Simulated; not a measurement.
A short molecular-dynamics run on diborane 1,1-di Me (C₂H₁₀B₂).

```yaml
crystal:
  periodic: [false, false, false]
  atoms:
    - {symbol: B, position_ang: [0.019768, -0.014021, 0.059266]}
    - {symbol: C, position_ang: [-0.848722, 0.450486, 1.297169]}
    - {symbol: C, position_ang: [1.369031, -0.815402, 0.258576]}
    - {symbol: H, position_ang: [-0.775432, -0.661209, -0.852702]}
    - {symbol: B, position_ang: [-0.534756, 0.374928, -1.598795]}
    - {symbol: H, position_ang: [-1.564601, 0.984948, -1.744303]}
    - {symbol: H, position_ang: [0.132209, 0.019482, -2.538316]}
    - {symbol: H, position_ang: [0.226839, 1.045660, -0.787503]}
    - {symbol: H, position_ang: [-0.250299, 1.103685, 1.954305]}
    - {symbol: H, position_ang: [-1.130697, -0.421414, 1.910895]}
    - {symbol: H, position_ang: [-1.767793, 0.989442, 1.025996]}
    - {symbol: H, position_ang: [1.174730, -1.750730, 0.809926]}
    - {symbol: H, position_ang: [2.066539, -0.233474, 0.884067]}
    - {symbol: H, position_ang: [1.883194, -1.072381, -0.678600]}
basis:
  gaussian: {orbitals: "6-31G*"}
hamiltonian: {xc: {name: BLYP}, dispersion: d4}
md: {timestep: 2 fs, n_steps: 15, ensemble: nve, temperature: 1500, initial_velocities: maxwell_boltzmann, seed: 361}
scf: {omitted_lower_state_checks: [starts]}
```

```sh
$ dft run in.yaml --threads 4 --pin off --events-out ev --progress --plain --max-ram 3916MiB
```

```json
{"step": "0", "time (fs)": "0.0", "potential energy (eV)": "-3587.3971", "kinetic (eV)": "2.3267", "T (K)": "1500", "conserved (eV)": "-3585.0704"}
{"step": "1", "time (fs)": "2.0", "potential energy (eV)": "-3586.2659", "kinetic (eV)": "1.5311", "T (K)": "987", "conserved (eV)": "-3584.7348"}
{"step": "2", "time (fs)": "4.0", "potential energy (eV)": "-3586.0862", "kinetic (eV)": "1.1908", "T (K)": "768", "conserved (eV)": "-3584.8954"}
{"step": "3", "time (fs)": "6.0", "potential energy (eV)": "-3585.8458", "kinetic (eV)": "0.9752", "T (K)": "629", "conserved (eV)": "-3584.8706"}
{"step": "4", "time (fs)": "8.0", "potential energy (eV)": "-3585.5864", "kinetic (eV)": "0.7813", "T (K)": "504", "conserved (eV)": "-3584.8051"}
{"step": "5", "time (fs)": "10.0", "potential energy (eV)": "-3586.2451", "kinetic (eV)": "1.2967", "T (K)": "836", "conserved (eV)": "-3584.9484"}
{"step": "6", "time (fs)": "12.0", "potential energy (eV)": "-3586.3826", "kinetic (eV)": "1.4482", "T (K)": "934", "conserved (eV)": "-3584.9343"}
{"step": "7", "time (fs)": "14.0", "potential energy (eV)": "-3585.9914", "kinetic (eV)": "1.1563", "T (K)": "745", "conserved (eV)": "-3584.8351"}
{"step": "8", "time (fs)": "16.0", "potential energy (eV)": "-3585.9616", "kinetic (eV)": "1.0835", "T (K)": "699", "conserved (eV)": "-3584.8781"}
{"step": "9", "time (fs)": "18.0", "potential energy (eV)": "-3585.6912", "kinetic (eV)": "0.8476", "T (K)": "546", "conserved (eV)": "-3584.8436"}
{"step": "10", "time (fs)": "20.0", "potential energy (eV)": "-3585.9343", "kinetic (eV)": "1.1033", "T (K)": "711", "conserved (eV)": "-3584.8311"}
{"step": "11", "time (fs)": "22.0", "potential energy (eV)": "-3586.4149", "kinetic (eV)": "1.4983", "T (K)": "966", "conserved (eV)": "-3584.9166"}
{"step": "12", "time (fs)": "24.0", "potential energy (eV)": "-3585.9521", "kinetic (eV)": "1.1686", "T (K)": "753", "conserved (eV)": "-3584.7835"}
{"step": "13", "time (fs)": "26.0", "potential energy (eV)": "-3586.0362", "kinetic (eV)": "1.1168", "T (K)": "720", "conserved (eV)": "-3584.9195"}
{"step": "14", "time (fs)": "28.0", "potential energy (eV)": "-3585.6773", "kinetic (eV)": "0.8018", "T (K)": "517", "conserved (eV)": "-3584.8755"}
{"step": "15", "time (fs)": "30.0", "potential energy (eV)": "-3585.4302", "kinetic (eV)": "0.6528", "T (K)": "421", "conserved (eV)": "-3584.7775"}
```

Velocities are drawn at the set temperature; a run this short doesn't reach equilibrium. The conserved energy moves by 0.34 eV, a sign that the time step is too long.

The 6-31G sets use Cartesian d functions.

Frames (Å, forces in eV/Å):

```xyz
14
time=0.0 fs
B     0.020   -0.014    0.059    0.000    0.001   -0.002
C    -0.849    0.450    1.297   -0.041    0.022    0.084
C     1.369   -0.815    0.259    0.078   -0.048    0.028
H    -0.775   -0.661   -0.853    0.079    0.152   -0.017
B    -0.535    0.375   -1.599   -0.111    0.078   -0.331
H    -1.565    0.985   -1.744    0.125   -0.074    0.005
H     0.132    0.019   -2.538   -0.088    0.048    0.106
H     0.227    1.046   -0.788   -0.094   -0.141   -0.028
H    -0.250    1.104    1.954    0.020    0.061    0.069
H    -1.131   -0.421    1.911   -0.046   -0.052    0.064
H    -1.768    0.989    1.026   -0.081    0.047    0.006
H     1.175   -1.751    0.810    0.015   -0.086    0.036
H     2.067   -0.233    0.884    0.081    0.027    0.041
H     1.883   -1.072   -0.679    0.063   -0.034   -0.061
14
time=2.0 fs
B     0.025   -0.010    0.060   -0.214    0.760    0.084
C    -0.849    0.457    1.305   -1.400   -6.131   -1.188
C     1.363   -0.812    0.256   -0.276   -1.184   -1.327
H    -0.834   -0.639   -0.758    0.110    0.378   -0.801
B    -0.548    0.343   -1.623    1.651    0.719   -0.399
H    -1.484    1.083   -1.776   -0.094   -0.327   -0.026
H     0.226    0.039   -2.609   -1.123    0.128    1.367
H     0.298    1.108   -0.676   -0.921   -1.120   -0.821
H    -0.362    1.050    1.905    3.873    3.057    3.880
H    -1.128   -0.533    1.973    0.268    2.223   -1.372
H    -1.661    1.088    1.166   -2.626    0.655   -1.021
H     1.188   -1.771    0.785    0.140    0.080   -0.062
H     1.985   -0.213    0.868    1.088    0.755    1.071
H     1.937   -1.012   -0.695   -0.476    0.007    0.616
14
time=4.0 fs
B     0.030   -0.004    0.060   -0.298    1.190    0.114
C    -0.855    0.443    1.308   -0.290   -1.135    2.460
C     1.355   -0.813    0.250    0.506   -0.598   -0.667
H    -0.888   -0.603   -0.695    0.100    0.389   -1.328
B    -0.556    0.314   -1.649    1.878    1.391   -0.184
H    -1.407    1.170   -1.808   -0.077   -0.717    0.005
H     0.277    0.063   -2.627   -1.401   -0.111    1.575
H     0.335    1.127   -0.596   -1.051   -1.226   -1.044
H    -0.325    1.114    2.004    1.332   -0.592    0.345
H    -1.114   -0.559    1.983    0.097    2.461   -1.405
H    -1.656    1.211    1.266   -0.932   -1.138   -1.000
H     1.206   -1.787    0.757    0.205    0.148   -0.043
H     1.945   -0.163    0.892    0.520    0.038    0.557
H     1.972   -0.951   -0.687   -0.588   -0.100    0.615
14
time=6.0 fs
B     0.034    0.006    0.062   -0.491    1.008    0.268
C    -0.861    0.425    1.320    0.361    3.032    3.175
C     1.350   -0.816    0.241    0.947    0.598    0.869
H    -0.939   -0.552   -0.681    0.144    0.243   -1.414
B    -0.557    0.289   -1.676    1.305    2.090    0.627
H    -1.333    1.228   -1.841   -0.126   -0.960    0.025
H     0.275    0.082   -2.585   -0.880   -0.505    0.894
H     0.332    1.100   -0.556   -0.872   -0.733   -1.250
H    -0.238    1.155    2.116   -0.310   -2.094   -1.597
H    -1.097   -0.490    1.938   -0.407    0.906   -0.291
H    -1.685    1.290    1.328    0.596   -2.403   -0.931
H     1.232   -1.798    0.728    0.178    0.053    0.068
H     1.925   -0.111    0.939   -0.272   -0.994   -0.372
H     1.985   -0.894   -0.657   -0.175   -0.239   -0.072
14
time=8.0 fs
B     0.036    0.020    0.064   -0.890    0.135    0.745
C    -0.866    0.418    1.342    2.005    7.051    0.288
C     1.347   -0.817    0.235    0.585    1.065    1.693
H    -0.984   -0.493   -0.722    0.163   -0.116   -1.021
B    -0.554    0.272   -1.701   -0.127    2.654    2.165
H    -1.264    1.250   -1.872   -0.376   -0.786   -0.039
H     0.239    0.083   -2.509    0.734   -1.045   -0.828
H     0.295    1.044   -0.563   -0.459    0.236   -1.508
H    -0.162    1.116    2.167   -0.941   -2.004   -1.948
H    -1.096   -0.387    1.883   -1.580   -3.457    2.548
H    -1.692    1.278    1.355    0.874   -2.180   -0.829
H     1.265   -1.807    0.701    0.071   -0.046    0.135
H     1.895   -0.098    0.970   -0.381   -1.224   -0.631
H     1.991   -0.847   -0.628    0.323   -0.284   -0.770
14
time=10.0 fs
B     0.035    0.035    0.068   -1.239   -0.685    0.971
C    -0.864    0.433    1.364    2.661    2.289    1.072
C     1.347   -0.814    0.234    0.336    0.664    0.851
H    -1.023   -0.437   -0.802   -0.025   -0.689   -0.242
B    -0.551    0.265   -1.717   -0.666    2.778    2.795
H    -1.210    1.242   -1.905   -0.732   -0.232   -0.218
H     0.231    0.043   -2.464    1.764   -1.344   -1.825
H     0.241    0.998   -0.628   -0.121    0.789   -1.488
H    -0.123    0.999    2.142   -1.019   -1.176   -1.471
H    -1.155   -0.417    1.925   -0.679   -1.292    0.738
H    -1.666    1.182    1.350   -0.396   -0.232   -0.683
H     1.301   -1.818    0.679   -0.100   -0.004    0.065
H     1.850   -0.132    0.978    0.123   -0.625   -0.118
H     2.009   -0.810   -0.630    0.094   -0.242   -0.446
14
time=12.0 fs
B     0.029    0.047    0.077   -1.314   -0.823    0.406
C    -0.854    0.456    1.391    1.903   -4.586    0.120
C     1.347   -0.809    0.236    0.074   -0.181   -0.882
H    -1.063   -0.408   -0.891   -0.450   -1.316    0.681
B    -0.550    0.268   -1.724    1.519    1.889    0.522
H    -1.183    1.225   -1.947   -1.003    0.323   -0.459
H     0.291   -0.048   -2.490    0.050   -0.632   -0.272
H     0.182    0.982   -0.751    0.128    0.432   -0.527
H    -0.122    0.838    2.062    0.794    0.902    1.038
H    -1.240   -0.496    1.996    0.651    1.349   -1.276
H    -1.654    1.077    1.318   -2.564    2.278   -0.533
H     1.333   -1.829    0.660   -0.307    0.105   -0.089
H     1.810   -0.189    0.981    0.966    0.452    0.950
H     2.031   -0.782   -0.648   -0.448   -0.191    0.320
14
time=14.0 fs
B     0.019    0.056    0.086   -1.294   -0.994   -0.495
C    -0.838    0.463    1.417   -3.609   -4.570   -2.782
C     1.348   -0.805    0.236    0.137    0.069   -0.961
H    -1.120   -0.429   -0.954   -0.249   -1.015    0.722
B    -0.544    0.277   -1.729    2.057    0.463   -0.949
H    -1.195    1.220   -2.006   -0.780    0.134   -0.504
H     0.353   -0.164   -2.526   -1.286    0.258    0.861
H     0.128    0.982   -0.893    0.622    0.287    0.929
H    -0.092    0.711    2.021    2.948    2.323    3.448
H    -1.300   -0.523    2.017    1.158    1.762   -1.671
H    -1.741    1.059    1.267    0.351    0.806    0.236
H     1.353   -1.836    0.638   -0.490    0.102   -0.192
H     1.807   -0.229    1.021    0.978    0.498    0.813
H     2.036   -0.762   -0.654   -0.543   -0.123    0.546
14
time=16.0 fs
B     0.004    0.062    0.094   -1.064   -1.205   -0.728
C    -0.834    0.456    1.435   -1.056   -1.624   -0.601
C     1.349   -0.801    0.232    0.316    1.043    0.771
H    -1.187   -0.489   -0.990    0.563    0.058    0.183
B    -0.530    0.288   -1.737    0.452   -1.017   -1.477
H    -1.236    1.221   -2.084   -0.148   -0.566   -0.238
H     0.365   -0.269   -2.528   -1.560    0.795    1.083
H     0.097    0.994   -1.000    1.186    0.711    2.059
H     0.052    0.673    2.112   -1.493    1.088    0.010
H    -1.316   -0.482    1.975    1.048    1.060   -1.199
H    -1.814    1.072    1.224    2.234   -0.036    0.880
H     1.354   -1.839    0.608   -0.586   -0.006   -0.201
H     1.841   -0.251    1.091    0.174   -0.272   -0.576
H     2.020   -0.746   -0.640   -0.068   -0.030    0.033
14
time=18.0 fs
B    -0.014    0.063    0.100   -0.541   -1.136   -0.610
C    -0.833    0.444    1.451    1.515    1.765   -1.244
C     1.351   -0.793    0.231    0.005    1.277    1.994
H    -1.233   -0.547   -1.019    1.134    0.851    0.062
B    -0.515    0.295   -1.751   -0.759   -1.164   -1.053
H    -1.284    1.200   -2.171    0.431   -1.006    0.130
H     0.317   -0.344   -2.490   -1.098    0.904    0.727
H     0.113    1.033   -1.028    0.815    0.371    1.899
H     0.138    0.676    2.204   -2.995    0.515   -1.341
H    -1.292   -0.401    1.886   -0.328   -1.811    0.559
H    -1.802    1.084    1.215    2.262   -0.014    1.013
H     1.333   -1.842    0.571   -0.569   -0.060   -0.179
H     1.882   -0.282    1.140   -0.369   -0.541   -1.314
H     2.002   -0.732   -0.624    0.496    0.046   -0.642
14
time=20.0 fs
B    -0.035    0.061    0.103    0.139   -0.800   -0.584
C    -0.827    0.438    1.462    3.407    3.136   -1.633
C     1.353   -0.781    0.236   -0.141    0.740    1.311
H    -1.235   -0.573   -1.045    1.218    1.106    0.353
B    -0.503    0.298   -1.768   -1.454    0.048    0.417
H    -1.314    1.140   -2.253    0.679   -0.925    0.393
H     0.228   -0.385   -2.423    0.181    0.299   -0.262
H     0.159    1.086   -0.984   -0.146   -0.613    0.881
H     0.110    0.700    2.244   -2.840    0.115   -1.567
H    -1.280   -0.390    1.819   -1.364   -3.565    1.510
H    -1.703    1.095    1.245    0.881    0.659    0.735
H     1.290   -1.848    0.526   -0.437    0.044   -0.188
H     1.909   -0.334    1.138   -0.398   -0.257   -0.994
H     2.002   -0.716   -0.632    0.277    0.011   -0.371
14
time=22.0 fs
B    -0.055    0.055    0.104    0.793   -0.376   -0.661
C    -0.810    0.441    1.469    1.513   -2.273   -0.606
C     1.355   -0.767    0.245   -0.619   -0.342   -0.917
H    -1.190   -0.556   -1.058    0.906    0.899    0.866
B    -0.496    0.301   -1.784   -1.834    1.222    1.922
H    -1.319    1.045   -2.321    0.433   -0.325    0.409
H     0.145   -0.413   -2.367    1.669   -0.797   -1.369
H     0.200    1.116   -0.906   -0.731   -1.100   -0.030
H    -0.028    0.727    2.224   -0.798    0.027   -0.324
H    -1.320   -0.514    1.810    0.507    0.664   -0.023
H    -1.570    1.131    1.303   -1.529    1.817    0.134
H     1.231   -1.852    0.475   -0.204    0.250   -0.177
H     1.920   -0.397    1.098    0.226    0.411    0.406
H     2.013   -0.699   -0.655   -0.332   -0.077    0.371
14
time=24.0 fs
B    -0.072    0.048    0.103    1.339    0.071   -0.644
C    -0.788    0.437    1.474   -4.085   -3.787   -4.029
C     1.354   -0.754    0.251   -1.289   -1.072   -2.347
H    -1.111   -0.504   -1.038    0.307    0.253    1.428
B    -0.495    0.309   -1.793   -0.083    0.271    1.862
H    -1.307    0.937   -2.372   -0.330    0.585    0.103
H     0.127   -0.473   -2.363    1.374   -0.257   -0.887
H     0.213    1.103   -0.829   -0.829   -0.901   -0.677
H    -0.195    0.756    2.192    3.610    1.064    3.821
H    -1.341   -0.614    1.800    1.021    2.477   -0.389
H    -1.496    1.237    1.366   -1.252    0.339   -0.168
H     1.163   -1.846    0.416    0.079    0.339   -0.055
H     1.941   -0.443    1.074    0.667    0.718    1.413
H     2.012   -0.685   -0.664   -0.532   -0.099    0.569
14
time=26.0 fs
B    -0.085    0.041    0.100    1.798    0.321   -0.447
C    -0.779    0.422    1.465   -2.903    0.150   -0.231
C     1.350   -0.744    0.250   -0.818   -0.747   -0.958
H    -1.020   -0.443   -0.963   -0.350   -0.537    1.474
B    -0.495    0.317   -1.796    1.747   -1.307    1.052
H    -1.308    0.852   -2.420   -0.815    1.012   -0.027
H     0.161   -0.542   -2.393    0.293    1.046    0.218
H     0.194    1.056   -0.778   -0.501   -0.081   -1.165
H    -0.225    0.826    2.306    1.318   -0.798    0.311
H    -1.323   -0.618    1.775    0.679    2.432   -0.201
H    -1.470    1.356    1.422   -0.216   -1.778   -0.455
H     1.099   -1.827    0.356    0.310    0.148    0.161
H     1.986   -0.462    1.103   -0.378    0.166    0.214
H     1.990   -0.676   -0.650   -0.166   -0.028    0.055
14
time=28.0 fs
B    -0.091    0.036    0.094    2.139    0.459   -0.006
C    -0.780    0.406    1.456   -0.784    4.081    2.019
C     1.343   -0.737    0.246   -0.465   -0.335    0.573
H    -0.942   -0.402   -0.831   -0.913   -1.028    0.423
B    -0.488    0.321   -1.794    1.579   -1.849    0.488
H    -1.340    0.806   -2.468   -0.294    0.603    0.595
H     0.206   -0.571   -2.415   -0.322    1.565    0.801
H     0.156    1.006   -0.771    0.025    0.889   -1.371
H    -0.204    0.865    2.432   -0.048   -1.875   -2.231
H    -1.279   -0.530    1.742   -0.628    0.290    0.541
H    -1.452    1.407    1.461    0.102   -2.460   -0.653
H     1.046   -1.803    0.301    0.418   -0.191    0.354
H     2.018   -0.474    1.141   -1.234   -0.225   -0.868
H     1.961   -0.667   -0.635    0.425    0.076   -0.663
14
time=30.0 fs
B    -0.089    0.032    0.089    2.726    0.855    1.167
C    -0.783    0.404    1.453    1.891    6.953    1.468
C     1.334   -0.731    0.244   -0.242   -0.229    0.294
H    -0.899   -0.401   -0.683   -1.810   -1.463   -1.418
B    -0.476    0.319   -1.791    0.531   -1.602    0.159
H    -1.383    0.782   -2.494    0.390    0.087    1.228
H     0.239   -0.541   -2.406   -0.415    1.313    0.813
H     0.118    0.989   -0.816    0.337    1.315   -1.087
H    -0.185    0.832    2.472   -0.266   -1.732   -2.614
H    -1.259   -0.430    1.730   -2.625   -3.362    1.604
H    -1.430    1.363    1.476   -0.238   -1.641   -0.699
H     1.010   -1.786    0.261    0.443   -0.358    0.422
H     2.002   -0.495    1.146   -1.147   -0.206   -0.856
H     1.949   -0.655   -0.645    0.425    0.072   -0.482
```

Run time 11 s (4 threads of Arm Neoverse V2 on a shared host).
